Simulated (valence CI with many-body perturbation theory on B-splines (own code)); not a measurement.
## From CI to CI+MBPT in Db³⁴⁺

Computed by valence CI with perturbative core correlation (CI+MBPT): three valence electrons over a frozen Dirac-Fock core [Xe] 4f14, a basis of 9 s, 9 p, 10 d, 8 f, 5 g, 3 h, 1 i functions for each j, with the one-electron correlation potential Σ1, the two-electron term Σ2, the three-electron term Σ3, Breit, model QED; selected CI, second order for the rest (own B-spline code, finite nucleus).

The last digits are not significant, and no measured levels were compared; by estimate large intervals hold to a few tenths of a per cent, small ones and those within an open d or f shell to about a per cent. Only levels of the ground parity were solved; by the run's estimate the other parity begins above the list, which can be wrong where configurations are misplaced.

Each rung adds one term. CI alone is the Dirac-Coulomb CI over the frozen core; QED comes last and gives the full result, which names the levels. Energies are above (5d3/2^3) J=3/2 on the same rung, in cm⁻¹.

Levels are named by their leading jj configuration (3d3/2^4 stands for four electrons in 3d with j = 3/2), which in mixed levels can hold well under half, so a name can repeat and another be missing. Letters in brackets count levels of one name in rising energy.

```
                    Level  CI alone    + Σ1    + Σ2    + Σ3  + Breit    Full
(5d3/2^2 5d5/2) J=5/2 [a]    196423  198204  198779  198852   195778  196267
    (5d3/2^2 5d5/2) J=3/2    208987  210754  210894  211133   208156  208641
    (5d3/2^2 5d5/2) J=7/2    223169  224986  224170  224065   220748  221242
    (5d3/2^2 5d5/2) J=9/2    223871  225676  224177  224213   220806  221294
    (5d3/2^2 5d5/2) J=1/2    222083  223856  223786  223991   220958  221445
(5d3/2^2 5d5/2) J=5/2 [b]    277362  279194  277884  277575   274497  274997
(5d3/2 5d5/2^2) J=7/2 [a]    413803  417354  418504  418552   412395  413371
    (5d3/2 5d5/2^2) J=9/2    427337  430920  431077  431169   424781  425762
(5d3/2 5d5/2^2) J=3/2 [a]    434483  438036  439692  439609   433620  434598
    (5d3/2 5d5/2^2) J=1/2    441456  445014  446368  446488   440440  441420
(5d3/2 5d5/2^2) J=5/2 [a]    444598  448133  448104  447825   441811  442783
   (5d3/2 5d5/2^2) J=11/2    451403  454993  453422  453405   446835  447815
(5d3/2 5d5/2^2) J=5/2 [b]    467661  471261  470990  470637   464460  465445
(5d3/2 5d5/2^2) J=7/2 [b]    469056  472633  471541  471273   465017  465995
(5d3/2 5d5/2^2) J=3/2 [b]    512475  516073  517220  516672   510694  511681
          (5d5/2^3) J=9/2    643370  648715  650428  650364   641051  642522
          (5d5/2^3) J=3/2    671465  676794  678804  678526   669498  670967
          (5d5/2^3) J=5/2    694415  699728  702792  702221   693248  694713
```

Task: How does the ionisation energy move along the ladder, and which term matters most?

Result: CI alone 1125.3, + Σ1 1127.8, + Σ2 1129.1, + Σ3 1129.1, + Breit 1128.2, + QED 1128.3 eV. The largest step is Σ1, 2.6 eV. NIST lists 1126 ± 5 eV (theoretical).

The run behind this needed 70 s of wall time on one thread of Arm Neoverse V2. The host was shared, so the time is rough.
